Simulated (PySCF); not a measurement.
## Ionisation energy of Mt¹⁰⁷⁺ by level of theory

Mt¹⁰⁷⁺ 1s2 (1S) → Mt¹⁰⁸⁺ 1s1 (2S), as a difference of total energies. All numbers are calculated (PySCF 2.14, scalar relativity by spin-free X2C-1e, in an uncontracted even-tempered set (15 s from 470 bohr⁻², ratio 2.2; 7 p from 710 bohr⁻², ratio 2.4; 4 d from 2100 bohr⁻², ratio 2.4; 3 f from 3200 bohr⁻², ratio 2.4; 3 g from 4800 bohr⁻², ratio 2.4)). Correlated levels: nothing frozen; virtual orbitals above 40 to 60 times the deepest correlated orbital energy dropped. The calculations carry no spin-orbit coupling.

```
                 method  ionisation energy (eV)
                    UHF                197134.7
                    LDA                196990.2
                    PBE                197225.9
                 revPBE                197253.7
                  B3LYP                197201.9
    MP2 (all electrons)                197138.7
SCS-MP2 (all electrons)                197139.5
```

Q: Estimate what r2SCAN gives.

A: 197199.1 eV, closest to B3LYP among the rows shown.

Q: Estimate what PBE0 gives.

A: 197203.2 eV, closest to B3LYP among the rows shown.

For this ion Breit and QED terms and the two-electron picture change, all absent here, outweigh the differences among the correlated methods.

For comparison: 196392 ± 14 eV (theoretical estimate listed by NIST; NIST Atomic Spectra Database, ionization energies).
